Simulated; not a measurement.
Charge is removed step by step from the 6s1/2 level of the mendelevium ion Md3+, starting from [Rn] 5f12. Calculated with a radial shooting solver on a logarithmic mesh with Libxc functionals: Dirac Kohn-Sham, PBEsol, spin-unpolarised, spherical densities, point nucleus; open shells fill j = l - 1/2 first.

removed (e)  E - E(0) (eV)  eigenvalue (eV)  E minus straight line (eV)
0                    0.000          -91.448                       0.000
0.25                23.341          -95.289                      -1.462
0.5                 47.649          -99.180                      -1.957
0.75                72.935          -103.12                      -1.473
1                   99.211          -107.10                       0.000

Removing the whole electron costs 99.211 eV by Delta-SCF, against 91.448 eV from minus the eigenvalue at the starting occupation. Slater's transition state (half an electron removed) gives 99.180 eV. Integrating minus the eigenvalue over the occupation (Janak's theorem) gives 99.211 eV. The mean slope of the eigenvalue, de/dn, is 15.6 eV per electron.

Time and hardware: 5 timed runs behind this took 0.23 to 0.28 s of wall time each (median 0.23 s), on one thread (processor not recorded).
